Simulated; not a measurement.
Reaction (formal exchange of groups at the Si–B bond): `FB[Si](F)(F)F` + `CSS` → `CS[Si](F)(F)F` + `FBS`

Program: an electronic-structure code. Geometries: PBE0-D4/def2-TZVP. ΔE: electronic, gas phase. CCSD(T)/CBS adds triple-zeta CCSD(T) − MP2 to the extrapolated MP2 energy (def2 sets, frozen cores). This one scheme is used for every species. Functionals use def2-TZVPP. HSE06 is defined as in plane-wave codes. Each species was taken in one conformer, which may not be the lowest.

(1) Is it downhill or uphill in electronic energy at CCSD(T)/CBS, and by how much? (An estimate is asked.)

(2) What do these levels give: PBE-D4, revPBE-D4, r2SCAN0-D4, HSE06-D4, r2SCAN0, MP2/def2-TZVPP? (Estimate.)

(3) What do rigid-rotor, harmonic-oscillator terms from PBE0-D4/def2-TZVP frequencies (298.15 K, 1 bar) make of the CCSD(T)/CBS value? (Best estimate.)

Largest T1 diagnostic among the species: 0.014.

Results:

(1) Computed: Downhill: ΔE = -201.7 kJ/mol.

(2) Computed: PBE-D4 -191.7, revPBE-D4 -191.1, r2SCAN0-D4 -210.6, HSE06-D4 -199.1, r2SCAN0 -210.0, MP2/def2-TZVPP -213.6 kJ/mol.

(3) The program gave: ΔZPE = +3.5 kJ/mol, ΔH = -199.0 kJ/mol, ΔS = -13 J/(mol·K), ΔG = -195.0 kJ/mol. Modes under 50 cm⁻¹ make the entropy rough.

From PBE to PBE0 (25 % exact exchange), in def2-TZVPP and without D4, ΔE moves by −7.9 kJ/mol. Leaving LDA and LC-ωPBE aside and taking each functional with its dispersion term where it has one, the values, not all of them listed here, spread over 23.1 kJ/mol, from r2SCAN0-D4 to BLYP-D4. LDA lies −11.1 kJ/mol from PBE without D4.

Wall-clock times of runs on species here (5 to 9 atoms): revPBE-D4/def2-TZVPP single point (4 runs), 0.55 to 3.2 s each; PBE0-D4/def2-TZVPP single point (4 runs), 0.65 to 5 s each; r2SCAN0-D4/def2-TZVPP single point (4 runs), 1.1 to 7.5 s each; PBE0-D4/def2-TZVP vibrational analysis (4 runs), 15 s to 2.6 min each. They ran on 2 to 4 threads of Arm Neoverse V1 or Arm Neoverse V2 (where recorded). Some hosts were shared, and the program was a development build.
